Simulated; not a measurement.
Ra(CCH)2 in a box, plane waves

DFT PBE, scalar-relativistic, plane waves, PAW, molecule in a box. The geometry was relaxed with Gaussian bases (TPSS; Ra CRENBL with ECP78, C def2-SVP, H def2-SVP).

```yaml
crystal:
  lattice:
    - [11.43, 0.0, 0.0]
    - [0.0, 9.51, 0.0]
    - [0.0, 0.0, 17.74]
  atoms:
    - { symbol: Ra, position: [0.39370079, 0.52684543, 0.50011725] }
    - { symbol: C, position: [0.5161601, 0.49596951, 0.62997858] }
    - { symbol: C, position: [0.56386964, 0.48394111, 0.69258061] }
    - { symbol: H, position: [0.60652581, 0.47318612, 0.7465699] }
    - { symbol: C, position: [0.5161601, 0.49596951, 0.37025592] }
    - { symbol: C, position: [0.56386964, 0.48394111, 0.30765333] }
    - { symbol: H, position: [0.60652581, 0.47318612, 0.25366404] }
basis:
  ecutwfc: 600
  ecutrho_ratio: 5
kpoints:
  mp_grid: { grid: [1, 1, 1] }
hamiltonian:
  xc: pbe
scf:
  occupations: { method: gaussian, width: 0.01 }
output:
  forces: true
  eigenvalues: true
  populations: true
```

Command:
```sh
dft run input.yaml --threads 2 --pin off --max-ram 5120MiB --backend cpu --events-out ev --progress --plain --runs-dir out
```
It took 15 s on 2 threads of Arm Neoverse V1 (shared host), peak memory 4.1 GiB.

(1) How does the SCF go?

(2) Which levels lie next to the highest filled one (eV, counted from it)?

(3) What forces are left at this geometry, relaxed with Gaussian bases (eV/Å)?

The highest of the empty levels listed lie near the vacuum level and may be states of the box.

The forces come from the other functional as well as from the basis.

No frequency check is given that shows the relaxed geometry to be a minimum.

## Answers

(1) 
```
SCF iter   1: F=—  HF=-16398.623235 eV  |F-HF|=—  |Δ(HF+E_count)|=         —  Δρ=2.81e-2
preconditioner: auto → Resta (q_TF=auto, 1.418 Å⁻¹)  ε∞=1.1  [insulator: Δε(μ)=6.974 eV  Ē_g=10.814 eV  σ=0.010 eV  W_gap=1.00  n_
SCF iter   2: F=—  HF=-16389.053233 eV  |F-HF|=—  |Δ(HF+E_count)|=    9.57e0  Δρ=1.04e-2
SCF iter   3: F=—  HF=-16388.802050 eV  |F-HF|=—  |Δ(HF+E_count)|=   2.51e-1  Δρ=5.36e-3
SCF iter   4: F=—  HF=-16388.758854 eV  |F-HF|=—  |Δ(HF+E_count)|=   4.32e-2  Δρ=3.95e-3
...
SCF iter   6: F=—  HF=-16388.680301 eV  |F-HF|=—  |Δ(HF+E_count)|=   2.32e-2  Δρ=7.64e-4
SCF iter   7: F=—  HF=-16388.678104 eV  |F-HF|=—  |Δ(HF+E_count)|=   2.20e-3  Δρ=1.46e-4
SCF iter   8: F=—  HF=-16388.678084 eV  |F-HF|=—  |Δ(HF+E_count)|=   2.07e-5  Δρ=2.76e-5
SCF iter   9: F=—  HF=-16388.678092 eV  |F-HF|=—  |Δ(HF+E_count)|=   7.96e-6  Δρ=5.28e-6
SCF iter  10: F=-16388.678091 eV  HF=-16388.678091 eV  |F-HF|=2.08e-8  |Δ(HF+E_count)|=   9.48e-8  Δρ=1.53e-6
```

(2) Filled: -10.66, -10.42, -6.38, -6.35, -1.08, -0.58, -0.08, -0.06, -0.05, 0.00. Empty: 3.12, 4.30, 4.34, 4.50, 4.75, 4.93, 5.29.

(3) 
```
Ra   0.24 -0.03  0.00
C    0.24 -0.06  0.47
C   -0.26  0.05 -0.57
H   -0.10  0.02 -0.17
C    0.24 -0.06 -0.47
C   -0.26  0.05  0.57
H   -0.10  0.02  0.17
```
